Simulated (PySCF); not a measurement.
AlF$_{2}$, doublet, geometry from GFN2-xTB (such geometries of metal compounds can be far from the true shape).

Here is a job for PySCF.
```python
from pyscf import gto, scf, dft

mol = gto.Mole()
mol.atom = '''
    Al   -0.00451449    0.34922303    0.00195349
    F     1.55484400   -0.23215983   -0.00125071
    F    -1.54832307   -0.27227344   -0.00157100
'''
mol.basis = 'def2-svpd'
mol.spin = 1
mol.verbose = 4
mol.max_memory = 1800
mol.build()

mf = dft.UKS(mol)
mf.xc = 'camb3lyp'
mf = mf.density_fit(auxbasis='def2-universal-jkfit')
mf.kernel()
```

Problem. Predict the <S^2> from DF-CAMB3LYP/def2-SVPD (PySCF).

Solution. 0.751

Problem. What Mulliken (on the basis functions themselves) charges in atom order does DF-CAMB3LYP/def2-SVPD give?

Solution. Al1 1.11, F2 -0.55, F3 -0.55

Problem. Predict the total energy from DF-CAMB3LYP/def2-SVPD.

Solution. -441.9615 Eh

These values belong to the state on which the SCF converged, which isn't shown to be the lowest.
